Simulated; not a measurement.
Results of a calculation; reference values are marked as such.
The cerium ion Ce+, configuration [Xe] 4f1 5d1 6p1 (not the ground configuration).

Code: a radial shooting solver on a logarithmic mesh with Libxc functionals. Model: Dirac Kohn-Sham, BLYP, spin-unpolarised, spherical densities, point nucleus; open shells are shared between the two j in proportion to 2j + 1.

Energy parts (eV):
part                      energy
total                 -241245.25
kinetic                258855.40
electron-nucleus      -587221.71
Hartree                 92852.44
exchange-correlation    -5731.37

Orbitals (lengths in bohr, moments of r in powers of bohr; r(max) is where P^2 peaks):
| orbital | occ. | eigenvalue (eV) | r(max) | <1/r> | <r> | <r^4> |
|---|---|---|---|---|---|---|
| 1s1/2 | 2 | -40248.19 | 0.01574 | 63.36 | 0.02457 | 1.775e-06 |
| 2s1/2 | 2 | -6447.342 | 0.08921 | 14.93 | 0.1047 | 0.0002921 |
| 2p1/2 | 2 | -6087.779 | 0.06797 | 14.92 | 0.08794 | 0.0001838 |
| 2p3/2 | 4 | -5640.986 | 0.07323 | 13.51 | 0.09414 | 0.0002292 |
| 3s1/2 | 2 | -1393.423 | 0.2549 | 5.388 | 0.2783 | 0.01192 |
| 3p1/2 | 2 | -1241.181 | 0.2416 | 5.302 | 0.2681 | 0.01109 |
| 3p3/2 | 4 | -1153.402 | 0.2530 | 4.951 | 0.2803 | 0.01311 |
| 3d3/2 | 4 | -887.1754 | 0.2033 | 4.817 | 0.2514 | 0.01004 |
| 3d5/2 | 6 | -868.3233 | 0.2065 | 4.728 | 0.2552 | 0.01058 |
| 4s1/2 | 2 | -287.2203 | 0.5933 | 2.234 | 0.6373 | 0.3058 |
| 4p1/2 | 2 | -230.6983 | 0.6026 | 2.130 | 0.6561 | 0.3588 |
| 4p3/2 | 4 | -211.8117 | 0.6269 | 2.015 | 0.6834 | 0.4220 |
| 4d3/2 | 4 | -119.0374 | 0.6477 | 1.797 | 0.7389 | 0.6530 |
| 4d5/2 | 6 | -115.7299 | 0.6557 | 1.768 | 0.7486 | 0.6879 |
| 5s1/2 | 2 | -47.3023 | 1.370 | 0.8786 | 1.515 | 9.774 |
| 5p1/2 | 2 | -31.8376 | 1.497 | 0.7763 | 1.698 | 16.27 |
| 5p3/2 | 4 | -29.0560 | 1.564 | 0.7354 | 1.779 | 19.67 |
| 4f5/2 | 0.428571 | -12.3361 | 0.7056 | 1.219 | 1.089 | 6.802 |
| 4f7/2 | 0.571429 | -12.0021 | 0.7104 | 1.208 | 1.100 | 7.171 |
| 5d3/2 | 0.4 | -9.4094 | 2.107 | 0.4877 | 2.661 | 122.5 |
| 5d5/2 | 0.6 | -9.1739 | 2.142 | 0.4787 | 2.708 | 131.3 |
| 6p1/2 | 0.333333 | -6.1501 | 4.219 | 0.2635 | 4.774 | 973.1 |
| 6p3/2 | 0.666667 | -5.8389 | 4.408 | 0.2527 | 4.966 | 1132 |

The highest occupied level is 6p3/2 at -5.839 eV. Summed over all electrons, <r^2> = 75.07 bohr^2, which gives a Langevin (diamagnetic) susceptibility term of -59.5 x 10^-6 cm^3/mol. The density falls to 0.001 e/bohr^3 at r = 4.94 bohr.

The calculation behind this took 0.23 s (wall time) on one thread (processor not recorded).
